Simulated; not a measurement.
Values are calculated unless marked as measured or tabulated.
Species: Bh1.5+. Configuration: [Rn] 5f14 6d(up 2.5, down 2.5) 7s(up 0.25, down 0.25) (fractional occupations, a model configuration). Code: a radial shooting solver on a logarithmic mesh with Libxc functionals. Model: scalar-relativistic Kohn-Sham, SCAN, spin-polarised, spherical densities, finite nucleus; meta-GGA in the generalised Kohn-Sham scheme; Fermi nuclear charge, rms radius 5.97 fm (estimated from 0.836 A^(1/3) + 0.57 fm).

Normalised radial functions P(r) = r R(r), r in bohr:

r              6p       7s       6d
0.0026     0.0190   0.0636   0.0002
0.004135   0.0372   0.0640   0.0007
0.006577   0.0700   0.0487   0.0023
0.01046    0.1215   0.0092   0.0074
0.01664    0.1815  -0.0511   0.0217
0.02667    0.1975  -0.0932   0.0575
0.04242    0.0695  -0.0394   0.1216
0.06746   -0.1957   0.1002   0.1744
0.1073    -0.2198   0.0810   0.0834
0.172      0.2598  -0.1588  -0.1792
0.2736     0.1974   0.0001  -0.1522
0.4351    -0.5266   0.2329   0.2882
0.692      0.0822  -0.2560   0.1736
1.109      1.0177  -0.1897  -0.5326
1.764      0.6665   0.5632  -0.7777
2.806      0.1438   0.6611  -0.4718
4.463      0.0077   0.2368  -0.1327
7.155      0.0000   0.0212  -0.0116

6p: eigenvalue -55.983 eV, 4 radial nodes at r = 0.0484, 0.137, 0.308, 0.671 bohr, <r> = 1.34 bohr, 90 % of the charge inside 1.93 bohr. 7s: eigenvalue -18.281 eV, 6 radial nodes at r = 0.0113, 0.0487, 0.126, 0.274, 0.562, 1.25 bohr, <r> = 2.63 bohr, 90 % of the charge inside 3.78 bohr. 6d: eigenvalue -16.318 eV, 3 radial nodes at r = 0.126, 0.324, 0.783 bohr, <r> = 2.03 bohr, 90 % of the charge inside 3.08 bohr.

Run time: the run behind this took 0.36 s of wall time on one thread (processor not recorded).
